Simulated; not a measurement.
Program: an electronic-structure code.

The input (input.yaml):

```yaml
crystal:
  periodic: [false, false, false]
  atoms:
    - { symbol: "N", position_ang: [0.401285, 1.220585, 1.106968] }
    - { symbol: Si, position_ang: [0.139689, -0.107331, 0.026102] }
    - { symbol: S, position_ang: [2.074417, -0.418128, -0.906208] }
    - { symbol: B, position_ang: [-1.55973, -0.812165, -0.556268] }
    - { symbol: O, position_ang: [-1.207547, 0.363815, -1.118515] }
    - { symbol: H, position_ang: [1.296426, 1.320771, 1.59019] }
    - { symbol: H, position_ang: [-0.370887, 1.636823, 1.632974] }
    - { symbol: H, position_ang: [1.86336, -1.749549, -1.110957] }
    - { symbol: H, position_ang: [-2.548514, -1.501121, -0.681385] }
basis:
  gaussian: { orbitals: def2-SVP }
hamiltonian:
  xc: blyp
neb:
  order_check: false
  images: 5
  f_tol: 0.03
  max_iterations: 6
  initial_path: idpp
  final_atoms:
    - { symbol: "N", position_ang: [0.53107192, 1.06020803, 0.91698158] }
    - { symbol: Si, position_ang: [0.01505449, -0.36592079, 0.0602629] }
    - { symbol: S, position_ang: [1.79168903, -1.3209978, -0.72096263] }
    - { symbol: B, position_ang: [-1.78064229, -0.81336602, -0.48287526] }
    - { symbol: O, position_ang: [-1.19398285, 0.17730895, -1.19088913] }
    - { symbol: H, position_ang: [1.32656907, 0.9769739, 1.55660852] }
    - { symbol: H, position_ang: [-0.18081867, 1.68903601, 1.30291557] }
    - { symbol: H, position_ang: [2.46445521, -0.14474815, -0.905007] }
    - { symbol: H, position_ang: [-2.88489691, -1.30479412, -0.55413355] }
  optimiser: bfgs
```

Command:

```bash
$ dft run input.yaml --threads 2 --pin off --max-ram 3072MiB --backend cpu --events-out ev --progress --plain --runs-dir out
```

What does the program answer?

The program refused the input.

```
Error: YAML parse error: error: line 33 column 14: unknown variant `bfgs`, expected one of quadratic_models, fire, lbfgs
  --> <input>:33:14
   |
31 |     - { symbol: H, position_ang: [2.46445521, -0.14474815, -0.905007] }
32 |     - { symbol: H, position_ang: [-2.88489691, -1.30479412, -0.55413355] }
33 |   optimiser: bfgs
   |              ^ unknown variant `bfgs`, expected one of quadratic_models, fire, lbfgs
```

Timing: the BLYP/def2-SVP path search behind this (9 atoms in its input) lasted 0.02 s of wall time on 2 threads of Intel Xeon Platinum 8488C (Sapphire Rapids). The host was shared with other jobs. The program was a development build.
